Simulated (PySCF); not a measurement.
Compound: C9H12N2.
Atom-mapped SMILES: `[CH:1]#[C:2][c:3]1[cH:4][c:5]([CH2:6][CH2:7][CH3:8])[n:9][n:10]1[CH3:11]` (hydrogens: H12 on C1; H13 on C4; H14, H15 on C6; H16, H17 on C7; H18, H19, H20 on C8; H21, H22, H23 on C11)

The same species was optimised twice, with GFN2-xTB and with PBE0-D3(BJ)/def2-SVP (PySCF), and the same property calculations (PySCF, gas phase) were run on both structures.

```csv
coordinate,GFN2-xTB,PBE0-D3(BJ)/def2-SVP,change
C2–C3 (Å),1.402,1.415,+0.013
C1≡C2 (Å),1.201,1.214,+0.013
C4–C5 (Å),1.403,1.411,+0.008
C3–N10 (Å),1.358,1.366,+0.008
N10–C11 (Å),1.432,1.440,+0.008
C5–N9 (Å),1.326,1.333,+0.007
C3–C4 (Å),1.386,1.391,+0.005
C5–C6 (Å),1.490,1.494,+0.004
C7–C8 (Å),1.523,1.520,-0.003
C6–C7 (Å),1.534,1.532,-0.002
N9–N10 (Å),1.326,1.326,0.000
C6–C7–C8 (°),111.7,113.4,+1.7
C5–C6–C7 (°),111.8,113.5,+1.7
C6–C5–N9 (°),121.9,121.2,-0.7
C3–N10–N9 (°),111.6,112.2,+0.6
N9–N10–C11 (°),121.3,120.8,-0.5
C4–C5–C6 (°),127.8,128.3,+0.5
C2–C3–C4 (°),131.1,131.6,+0.5
C5–N9–N10 (°),106.8,106.5,-0.3
C4–C5–C6–C7 (°),75,73,-2
C5–C6–C7–C8 (°),67,64,-3
```

Rotational constants: A = 2264, B = 637.6, C = 566.1 MHz (GFN2-xTB) against A = 2232, B = 628.6, C = 561.0 MHz (PBE0-D3(BJ)/def2-SVP). Point groups within 0.08 Å: C1 and C1. Atoms that the bonding makes alike are paired by their places after alignment.

On the GFN2-xTB structure: HOMO (eV) -6.72 [PBE0/pcSseg-1]; LUMO (eV) -0.61 [PBE0/pcSseg-1]; dipole (D) 1.47 [PBE0/pcSseg-1]; GIAO shielding of C1 (ppm) 90.9 [PBE0/pcSseg-1]; GIAO shielding of C2 (ppm) 108.6 [PBE0/pcSseg-1]; GIAO shielding of C3 (ppm) 58.0 [PBE0/pcSseg-1]; GIAO shielding of C4 (ppm) 68.3 [PBE0/pcSseg-1]; GIAO shielding of C5 (ppm) 31.2 [PBE0/pcSseg-1]; GIAO shielding of C6 (ppm) 153.6 [PBE0/pcSseg-1]; GIAO shielding of C7 (ppm) 158.2 [PBE0/pcSseg-1]; GIAO shielding of C8 (ppm) 172.5 [PBE0/pcSseg-1].

What do these properties become on the PBE0-D3(BJ)/def2-SVP structure?

```csv
property,level,on GFN2-xTB,on PBE0-D3(BJ)/def2-SVP,change
HOMO (eV),PBE0/pcSseg-1,-6.72,-6.72,0.00
LUMO (eV),PBE0/pcSseg-1,-0.61,-0.66,-0.05
dipole (D),PBE0/pcSseg-1,1.47,1.49,+0.02
"energy, GFN2-xTB geometry as zero (kcal/mol)",PBE0/pcSseg-1,0.0,-0.6,-0.6
GIAO shielding of C1 (ppm),PBE0/pcSseg-1,90.9,89.2,-1.7
GIAO shielding of C2 (ppm),PBE0/pcSseg-1,108.6,107.9,-0.7
GIAO shielding of C3 (ppm),PBE0/pcSseg-1,58.0,56.0,-2.0
GIAO shielding of C4 (ppm),PBE0/pcSseg-1,68.3,66.8,-1.5
GIAO shielding of C5 (ppm),PBE0/pcSseg-1,31.2,30.4,-0.8
GIAO shielding of C6 (ppm),PBE0/pcSseg-1,153.6,152.7,-0.9
GIAO shielding of C7 (ppm),PBE0/pcSseg-1,158.2,157.3,-0.9
GIAO shielding of C8 (ppm),PBE0/pcSseg-1,172.5,170.6,-1.9
```

The heavy atoms differ by 0.033 Å rms after alignment (one structure mirrored). Among bonds between heavy atoms C1≡C2 and C2–C3 change most and about equally (+0.013 Å). Changes are differences of the printed values. Neither structure is proved a minimum here.

The values belong to the conformer `[CH:1]#[C:2][c:3]1[cH:4][c:5]([CH2:6][CH2:7][CH3:8])[n:9][n:10]1[CH3:11]`: C4–C5–C6–C7 73°, C5–C6–C7–C8 64°.

Wall time of the runs with 23 atoms in the input: PBE0/pcSseg-1 NMR shielding (2 runs), 54 to 62 s each on 1 to 2 threads; PBE0-D3(BJ)/def2-SVP geometry optimisation, 3.6 min on 2 threads. They ran on Intel Xeon Platinum 8259CL (where recorded). The times give a sense of scale, and aren't a controlled comparison. Some hosts were shared with other jobs.
